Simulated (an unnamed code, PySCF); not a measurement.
B(F)2(Cl)(OH2) (BClF2H2O), SMILES FB(F)Cl.O (of its parts, which are bonded in the computed structure), neutral, multiplicity 1.

Coordinates come from a B3LYP-D3(BJ)/def2-SVP optimisation.

Vertical ionisation energy (IE) and electron affinity (EA) in eV. Rows of orbital energies are one-electron estimates. Where ΔSCF, EOM or ADC give a negative EA the extra electron is unbound and the value depends on the basis.

```tsv
level	IE	EA
−ε(HOMO), −ε(LUMO), CAM-B3LYP/def2-TZVP (PySCF)	10.15	-0.37
ΔSCF, CAM-B3LYP/def2-SVPD (unnamed code), final states of multiplicity 2 and 2	…	…
```

Problem. Complete the blanks. (An estimate is asked for; the answer gives what the named calculation found.)

Solution. 
- ΔSCF, CAM-B3LYP/def2-SVPD (unnamed code), final states of multiplicity 2 and 2, IE: 11.71
- ΔSCF, CAM-B3LYP/def2-SVPD (unnamed code), final states of multiplicity 2 and 2, EA: -0.56

Problem. What vertical singlet–triplet gap does ΔSCF give with CAM-B3LYP/def2-SVPD (unnamed code)? (An estimate is asked for; the answer gives what the named calculation found.)

Solution. 8.15 eV (triplet above singlet where positive).
